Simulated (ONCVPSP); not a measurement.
americium (Am) ONCV: all-electron and pseudo phase curves

```
Element                 : americium
Generator               : ONCVPSP 4.0.1
Type                    : optimised norm-conserving Vanderbilt (ONCV)
Functional              : LDA (Perdew-Wang 92)
Relativity              : scalar-relativistic
Frozen core             : [Xe] 4f14 5d10
Valence charge          : 17
Reference configuration : 5f7 6s2 6p6 7s2
Partial waves           : 6s+7s: rc 2.35 bohr, ncon 4, nbas 8, qcut 5.5 1/bohr, 2 projectors; 6p: rc 2.90 bohr, ncon 3, nbas 6, qcut 5.3 1/bohr, 1 projector; d scattering state at 0.38 Ha: rc 3.10 bohr, ncon 4, nbas 9, qcut 2.9 1/bohr, 2 projectors, debl 0.8 Ha; 5f: rc 1.15 bohr, ncon 3, nbas 8, qcut 8.5 1/bohr, local
Local potential         : the f channel
Core correction         : Teter function, parameters optimised by the program
```

In the d channel the program set the typed energies aside and used 0.050, 0.850 Ha.

The phase is arctan(r·R′/R) of the radial function R(r), unwrapped; energies in Ha, scanned from -3 to 5 Ha. A pole is an energy at which the radial function vanishes at the test radius. The pseudo phase is shifted by a multiple of π to meet the all-electron one at the reference energy, and phase errors are pseudo minus all-electron; the curves can meet again beyond the range given. Levels narrower than the energy grid can be missing from the lists of poles. Where the grid stepped over a known ghost or core level, its pole and its step of π were put in at the level’s energy.

```
channel  radius (bohr)  reference energy (Ha)  poles, all-electron      poles, pseudo  unbroken range about the reference energy with phases within 0.05 rad  phase error 1 Ha above the reference energy (rad)
      s           2.38                  -0.15          -1.72, 3.09        -1.72, 2.91                                                              below 3.5                                             -0.003
      p           2.94                  -0.85          -0.73, 2.23  -0.73, 1.86, 4.99                                                              below 0.1                                             -0.060
      d           3.16                   0.05           0.38, 2.97  -1.90, 0.38, 3.04                                                            -1.9 to 4.0                                             +0.000
      f           1.17                  -0.10                 3.35               3.93                                                              below 4.6                                             +0.006
```

Note: ghosts flagged at negative energy: s at -494.1 eV, p at -82.8 eV, d at -51.6 eV; GHOST(+) flagged for s at 117.2 eV. A true bound ghost makes a file unfit for plane-wave use.

Phases in the d channel:

```
E (Ha)  all-electron  pseudo
 -2.98         1.419   4.560
 -2.76         1.412   4.553
 -2.54         1.403   4.545
 -2.32         1.394   4.535
 -2.10         1.382   4.523
 -1.88         1.368   1.374
 -1.66         1.351   1.352
 -1.44         1.329   1.329
 -1.22         1.299   1.299
 -1.00         1.254   1.255
 -0.78         1.183   1.183
 -0.56         1.040   1.040
 -0.34         0.626   0.626
 -0.12        -0.662  -0.661
  0.10        -1.325  -1.325
  0.32        -1.536  -1.536
  0.54        -1.658  -1.658
  0.76        -1.776  -1.776
  0.98        -1.957  -1.957
  1.20        -2.433  -2.432
  1.42        -3.675  -3.668
  1.64        -4.272  -4.267
  1.86        -4.464  -4.460
  2.08        -4.556  -4.552
  2.30        -4.612  -4.608
  2.52        -4.652  -4.647
  2.74        -4.684  -4.678
  2.96        -4.711  -4.703
  3.18        -4.738  -4.727
  3.40        -4.765  -4.750
  3.62        -4.796  -4.774
  3.84        -4.836  -4.802
  4.06        -4.897  -4.837
  4.28        -5.008  -4.886
  4.50        -5.310  -4.967
  4.72        -6.510  -5.136
  4.94        -7.376  -5.678
```

The phases are scanned on a grid, which can step over a narrow ghost, so a range of agreement may be shorter than given.

Run time: the ONCVPSP run behind this took 10 s on one thread (processor not recorded).
